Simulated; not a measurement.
Input:

Input:
```yaml
crystal:
  periodic: [false, false, false]
  atoms:
    - {symbol: C, position_ang: [2.46003528, 0.22083630, 0.97021291]}
    - {symbol: C, position_ang: [1.24232539, 0.60964340, 0.13191540]}
    - {symbol: C, position_ang: [0.52992340, -0.59620046, -0.51834437]}
    - {symbol: C, position_ang: [-0.74866533, -0.28121610, -1.22391995]}
    - {symbol: C, position_ang: [-1.92437651, -0.01951273, -0.53228178]}
    - {symbol: C, position_ang: [-2.19396127, 0.01407411, 0.83211334]}
    - {symbol: H, position_ang: [2.95151029, 1.08923159, 1.42163885]}
    - {symbol: H, position_ang: [2.17107936, -0.45562581, 1.78050744]}
    - {symbol: H, position_ang: [3.20563116, -0.30425582, 0.36195226]}
    - {symbol: H, position_ang: [0.51318065, 1.13787097, 0.75139385]}
    - {symbol: H, position_ang: [1.54048800, 1.30634736, -0.65927618]}
    - {symbol: H, position_ang: [0.34433795, -1.32573213, 0.29297813]}
    - {symbol: H, position_ang: [1.24589925, -1.07997913, -1.20088047]}
    - {symbol: H, position_ang: [-0.73845793, -0.21221139, -2.30622383]}
    - {symbol: H, position_ang: [-2.78674860, 0.19311837, -1.17173343]}
    - {symbol: H, position_ang: [-3.20771265, 0.14395823, 1.19236106]}
    - {symbol: H, position_ang: [-1.43089339, -0.17846956, 1.57910918]}
basis:
  gaussian:
    orbitals: aug-cc-pVDZ
total_charge: -1
magnetization: {spin_polarized: false}
correlation: {method: ccsd_t, electrons: outside_noble_gas}
output: {forces: true}
```

### Question
What final total energy does it print?

### Answer
-234.56547 Eh (CCSD(T)/aug-cc-pVDZ). The basis has 237 functions.
